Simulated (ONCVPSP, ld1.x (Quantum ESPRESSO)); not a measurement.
Pseudopotentials across the periodic table

Generated with ld1.x 7.5 (TM, RRKJ, ultrasoft, PAW), atompaw 4.2 or ONCVPSP 4.0.1. The cutoff is in Ry: for ld1.x and atompaw files where the sum of valence levels is converged to 10 mRy in a Bessel basis, for ONCV files where the hardest occupied wave has 1 mHa per electron of residual kinetic energy. The error is the largest all-electron minus pseudo excitation energy over each file’s own four to seven test configurations (ionisations up to +4, promotions, holes and added fractions of an electron), all of which were solved. The labels leave out finer settings (local radius, basis sizes, second energies), which also bear on the numbers. Spin-polarised tests are not counted. The rows are a selection from randomly drawn settings: files with unsolved tests, undetermined cutoffs or missed reference levels are left out.

A true bound ghost makes a file unfit for plane-wave use even where its test errors are small: the radial tests pick states by their node count and pass the ghost by.

```tsv
element	potential	cutoff (Ry)	largest error (meV)	bound ghosts
Si	ONCV, PBE, scalar-relativistic, rc 0.80/1.10/0.85 (spd), local smoothed, core correction no, reference 2s2 2p6 3s2 3p1, qcut 16.8/15.3/12.4, projectors 2/2/3	170	+623	none
Zn	ONCV, PBE, scalar-relativistic, rc 1.30/0.95/1.20 (spd), local smoothed, core correction yes, reference 3s2 3p6 3d10 4s2, qcut 13.5/12.4/14, projectors 2/2/1	149	-22	none
Ba	ONCV, PBEsol, scalar-relativistic, rc 2.90/2.25/2.20 (spd), local d, core correction yes, reference 5s2 5p6 6s2, qcut 3.6/5.3/4.8, projectors 2/2/0	20	-13	none
Pb	ONCV, PW91, scalar-relativistic, rc 1.90/2.75/2.80 (spd), local smoothed, core correction yes, reference 6s1.5 6p2.5, qcut 2.7/2.9/3.7, projectors 2/2/2	44	-694	s
At	TM, LDA (PZ), scalar-relativistic, rc 1.65/2.15/1.00 (spd), local p, core correction no, reference 5d10 6s2 6p4.5	100	+6.7	none
```

**Question.** Fill in the row for At: ONCV, LDA (Perdew-Zunger), scalar-relativistic, rc 1.45/1.60/1.15 (spd), local d, core correction yes, reference 5s2 5p6 5d10 6s1.75 6p5.25, qcut 10.1/7.2/8.3, projectors 2/2/0.

**Answer.** cutoff 70 Ry, largest error -42 meV, bound ghosts: none.

**Question.** Fill in the row for Ru: ONCV, revPBE, scalar-relativistic, rc 1.30/1.35/1.65 (spd), local smoothed, core correction yes, reference 4s2 4p6 4d6, qcut 8.5/10.6/9.5, projectors 3/2/2.

**Answer.** cutoff 74 Ry, largest error +4.9 meV, bound ghosts: none.

**Question.** Fill in the row for Si: ONCV, PBE, scalar-relativistic, rc 1.45/2.15/1.90 (spd), local s, core correction yes, reference 3s2 3p2, qcut 3.9/4.1/4.4, projectors 0/2/1.

**Answer.** cutoff 15 Ry, largest error -38 meV, bound ghosts: none.

Run times: 8 timed runs behind this took 2.5 to 5.8 s of wall time each (median 4.3 s), on one thread (processor not recorded).
